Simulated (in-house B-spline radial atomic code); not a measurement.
Whole-atom quantities along the 94-electron series, configuration 1s2 2s2 2p6 3s2 3p6 3d10 4s2 4p6 4d10 4f14 5s2 5p6 5d10 5f5/2(6) 5f7/2(2) 6s2 6p6. Breit and QED terms are first order and not part of the total energy; the density at the nucleus is averaged over the nuclear charge. Computed with an all-electron radial atomic-structure program (B-spline basis): Dirac-Hartree-Fock, jj configuration that fills j = l - 1/2 first, finite nuclei.

For ions that NIST doesn't list, the configuration is carried over from the isoelectronic series.

| ion | Z | E/Z² (Eh) | Σ<r²> (bohr²) | n(0)/Z³ (bohr⁻³) | Lamb diamagnetic shielding (ppm) | repulsion over attraction | Breit energy (eV) | vacuum polarisation (eV) |
| --- | --- | --- | --- | --- | --- | --- | --- | --- |
| Cm2+ | 96 | -3.3989 | 54.973 | 8.514 | 15094.1 | 0.1357 | 1163.32 | -280.08 |
| Bk3+ | 97 | -3.4204 | 49.467 | 8.9726 | 15383.6 | 0.13458 | 1208.79 | -298.44 |
| Cf4+ | 98 | -3.442 | 45.213 | 9.4322 | 15677.4 | 0.1334 | 1255.73 | -317.92 |
| Es5+ | 99 | ? | ? | ? | ? | ? | ? | ? |
| Fm6+ | 100 | -3.4856 | 38.762 | 10.458 | 16281 | 0.13093 | 1354.23 | -361 |
| Md7+ | 101 | -3.5077 | 36.202 | 11.04 | 16591.6 | 0.12965 | 1405.91 | -384.85 |
| No8+ | 102 | -3.5299 | 33.955 | 11.662 | 16908.6 | 0.12834 | 1459.28 | -410.36 |
| Lr9+ | 103 | ? | ? | ? | ? | ? | ? | ? |
| Rf10+ | 104 | -3.5748 | 30.17 | 12.972 | 17562.2 | 0.12567 | 1571.27 | -466.57 |
| Db11+ | 105 | ? | ? | ? | ? | ? | ? | ? |
| Sg12+ | 106 | -3.6206 | 27.089 | 14.54 | 18246.7 | 0.12291 | 1690.85 | -531.38 |
| Bh13+ | 107 | -3.6438 | 25.749 | 15.41 | 18601.4 | 0.12151 | 1753.65 | -567.33 |
| Hs14+ | 108 | -3.6674 | 24.519 | 16.375 | 18965.6 | 0.12009 | 1818.6 | -606.09 |
| Mt15+ | 109 | -3.691 | 23.385 | 17.264 | 19337.1 | 0.11867 | 1885.59 | -646.89 |
| Ds16+ | 110 | -3.715 | 22.337 | 18.264 | 19719.3 | 0.11723 | 1954.92 | -690.93 |
| Rg17+ | 111 | -3.7394 | 21.365 | 19.427 | 20113.4 | 0.11577 | 2026.75 | -738.8 |
| Cn18+ | 112 | -3.764 | 20.46 | 20.619 | 20518.1 | 0.11431 | 2101.02 | -789.93 |
| Fl20+ | 114 | -3.8144 | 18.825 | 23.296 | 21364.5 | 0.11133 | 2257.58 | -904.28 |
| Mc21+ | 115 | -3.8402 | 18.085 | 24.852 | 21808.8 | 0.10982 | 2340.2 | -968.61 |
| Lv22+ | 116 | -3.8664 | 17.389 | 26.448 | 22266.4 | 0.1083 | 2425.74 | -1037.4 |
| Ts23+ | 117 | -3.8931 | 16.735 | 28.226 | 22740.5 | 0.10677 | 2514.56 | -1112.06 |
| Og24+ | 118 | -3.9202 | 16.118 | 30.146 | 23231.3 | 0.10522 | 2606.74 | -1192.7 |

**Question.** Fill in the row of Es5+.

**Answer.** E/Z² (Eh): -3.4637; Σ<r²> (bohr²): 41.721; n(0)/Z³ (bohr⁻³): 9.9449; Lamb diamagnetic shielding (ppm): 15976.6; repulsion over attraction: 0.13218; Breit energy (eV): 1304.2; vacuum polarisation (eV): -338.82.

**Question.** Fill in the row of Lr9+.

**Answer.** E/Z² (Eh): -3.5522; Σ<r²> (bohr²): 31.959; n(0)/Z³ (bohr⁻³): 12.265; Lamb diamagnetic shielding (ppm): 17231.5; repulsion over attraction: 0.12702; Breit energy (eV): 1514.34; vacuum polarisation (eV): -437.38.

**Question.** Fill in the row of Db11+.

**Answer.** E/Z² (Eh): -3.5976; Σ<r²> (bohr²): 28.556; n(0)/Z³ (bohr⁻³): 13.729; Lamb diamagnetic shielding (ppm): 17900.5; repulsion over attraction: 0.1243; Breit energy (eV): 1630.08; vacuum polarisation (eV): -497.85.

**Question.** With what power of Z does the column «vacuum polarisation (eV)» change over this range?

**Answer.** A fit of the logarithm of its size against log Z from Z = 96 to 118 has slope 7.01.

Run times: 22 timed runs behind this took 0.98 to 2 s of wall time each (median 1.4 s), on one thread (processor not recorded).
